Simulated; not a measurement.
Computed with an electronic-structure code on PBE0-D4/def2-TZVP structures; ΔE is electronic, products minus reactants. CCSD(T)/CBS is the MP2 limit (def2-TZVPP, def2-QZVPP) plus CCSD(T) − MP2 in def2-TZVPP, frozen cores. For Ge, Ti outer-core shells are correlated without core-valence functions, which leaves a few kJ/mol of doubt a bond. Scalar relativity is left out up to krypton. One conformer a species, not always the lowest.

`[NH2][Ti]([OH])([OH])[Cl]` + `C[NH][GeH]([F])[Cl]` → `[NH2][Ti]([OH])([OH])[F]` + `C[NH][GeH]([Cl])[Cl]`  (redistribution)

```tsv
species	CCSD(T)/def2-SVP energy (Eh)
`[NH2][Ti]([OH])([OH])[Cl]`	-1515.23832
`C[NH][GeH]([F])[Cl]`	-2729.97800
`[NH2][Ti]([OH])([OH])[F]`	-1155.28399
`C[NH][GeH]([Cl])[Cl]`	-3089.93962
```

**Question.** Work out ΔE.

**Answer.** ΔE = (-1155.28399) + (-3089.93962) − (-1515.23832) − (-2729.97800) = -0.00729 Eh = -19.1 kJ/mol. CCSD(T)/CBS gives -14.8 kJ/mol.

**Question.** What do rigid-rotor, harmonic-oscillator terms from PBE0-D4/def2-TZVP frequencies (298.15 K, 1 bar) make of the CCSD(T)/CBS value? (Best estimate.)

**Answer.** Computed: ΔZPE = -1.5 kJ/mol, ΔH = -15.5 kJ/mol, ΔS = 4 J/(mol·K), ΔG = -16.6 kJ/mol. Modes under 50 cm⁻¹ make the entropy rough.

Largest T1 diagnostic among the species: 0.024, so the coupled-cluster value is less sure than usual.

At CCSD(T), def2-SVP lies −4.3 kJ/mol from the extrapolated value and def2-TZVPP −0.8 kJ/mol. Leaving LDA and LC-ωPBE aside and taking each functional with its dispersion term where it has one, the values, not all of them listed here, spread over 9.5 kJ/mol, from revPBE-D4 to B2PLYP.

Wall times of runs on species here (9 to 10 atoms): revPBE-D4/def2-TZVPP single point (4 runs), 1.8 to 4.2 s each on 2 to 4 threads; CCSD(T)/def2-TZVPP single point (4 runs), 4.9 s to 9 min each on 2 to 4 threads, plus one NVIDIA H100 GPU for 2 of the runs. They ran on various AMD EPYC and Arm Neoverse processors. The hosts and some GPUs were shared, so the times are rough. The program was a development build.
